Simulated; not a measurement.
Results of a calculation; reference values are marked as such.
All-electron atom: Bk I in [Rn] 5f8.5 6d0.5 7s2 (fractional occupations, a model configuration).

Code: a radial shooting solver on a logarithmic mesh with Libxc functionals. Model: Dirac Kohn-Sham, PBE, spin-unpolarised, spherical densities, point nucleus; open shells fill j = l - 1/2 first.

Energy parts (Ry):
| part | energy |
|---|---|
| total | -64458.3914 |
| kinetic | 81751.6526 |
| electron-nucleus | -168990.7887 |
| Hartree | 23839.0045 |
| exchange-correlation | -1058.2597 |

Orbitals (lengths in bohr, moments of r in powers of bohr; <r^-3> diverges for s and p1/2; r(90%) holds 90 % of the orbital's charge):
orbital  occ.  eigenvalue (Ry)   <1/r>  r(90%)      <r^2>  <r^-3>
1s1/2       2        -9702.665   136.2  0.0234  0.0002239       -
2s1/2       2        -1849.320   34.81  0.0826   0.003270       -
2p1/2       2        -1785.333   34.64  0.0712   0.002228       -
2p3/2       4        -1417.653   24.24  0.0857   0.003388   42900
3s1/2       2        -474.6433   12.56   0.201    0.02122       -
3p1/2       2        -445.7229   12.44   0.193    0.01897       -
3p3/2       4        -359.8137   9.677   0.220    0.02503   10890
3d3/2       4        -315.3368   9.581   0.196    0.01865    1949
3d5/2       6        -298.4833   9.058   0.203    0.02024    1452
4s1/2       2        -124.6539   5.385   0.420    0.09730       -
4p1/2       2        -111.4534   5.265   0.422    0.09648       -
4p3/2       4        -88.46066   4.319   0.474     0.1228    2960
4d3/2       4        -67.86337   4.144   0.478     0.1205   502.9
4d5/2       6        -63.72310   3.960   0.494     0.1286   363.8
4f5/2       6        -36.59577   3.712   0.491     0.1186   92.79
4f7/2       8        -35.46939   3.643   0.499     0.1224   86.21
5s1/2       2        -28.34469   2.425   0.848     0.4045       -
5p1/2       2        -23.02794   2.310   0.884     0.4345       -
5p3/2       4        -17.24792   1.952   0.998     0.5535   740.3
5d3/2       4         -9.53317   1.732    1.12     0.6802   106.5
5d5/2       6         -8.67358   1.659    1.17     0.7300   75.71
5f5/2       6         -0.43388   1.124    1.95      1.806   9.557
5f7/2     2.5         -0.32447   1.087    2.04      1.980   8.532
6s1/2       2         -4.09212   1.013    1.89      1.968       -
6p1/2       2         -2.53216  0.8951    2.14      2.478       -
6p3/2       4         -1.62574  0.7370    2.55      3.476   107.7
6d3/2     0.5         -0.12270  0.4055    5.44      13.53   4.836
6d5/2       0         -0.08719  0.3652    6.16      17.06   2.887
7s1/2       2         -0.31372  0.3227    5.74      17.15       -

The highest occupied level is 6d3/2 at -1.669 eV. Summed over all electrons, <r^2> = 94.87 bohr^2, which gives a Langevin (diamagnetic) susceptibility term of -75.1 x 10^-6 cm^3/mol.

The calculation behind this took 0.23 s of wall time on one thread (processor not recorded).
